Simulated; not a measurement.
input.yaml

```yaml
crystal:
  periodic: [false, false, false]
  atoms:
    - { symbol: B, position_ang: [0.100398, -1.119926, 0.437563] }
    - { symbol: O, position_ang: [1.51778, -1.019825, 0.151171] }
    - { symbol: O, position_ang: [-0.396617, -0.684646, 1.66853] }
    - { symbol: O, position_ang: [-0.741278, -1.715187, -0.50516] }
    - { symbol: H, position_ang: [0.743851, 0.98861, -0.561386] }
    - { symbol: C, position_ang: [-0.15989, 1.593135, -0.610954] }
    - { symbol: H, position_ang: [1.608374, -1.440886, -0.784502] }
    - { symbol: H, position_ang: [0.412119, -0.314983, 2.181677] }
    - { symbol: H, position_ang: [-1.682405, -1.704351, -0.09274] }
    - { symbol: H, position_ang: [-0.005893, 2.528291, -0.046761] }
    - { symbol: H, position_ang: [-0.383774, 1.839546, -1.661811] }
    - { symbol: H, position_ang: [-1.012664, 1.050023, -0.175628] }
basis:
  gaussian: { orbitals: STO-3G }
hamiltonian:
  xc: pbe
  dispersion: d4
relax:
  f_tol: 0.03
  max_steps: 50
```

Launched with:

```bash
$ dft run input.yaml --threads 1 --pin off --max-ram 2048MiB --backend cpu --events-out ev --progress --plain --runs-dir out
```

Hardware: 1 thread of Intel(R) Xeon(R) Platinum 8259CL CPU @ 2.50GHz (Skylake/Cascade Lake) (shared host).

Q: Roughly how long does this run take, and how much memory?

A: 50 s, with a peak of 0.14 GiB, for 21 ionic steps.
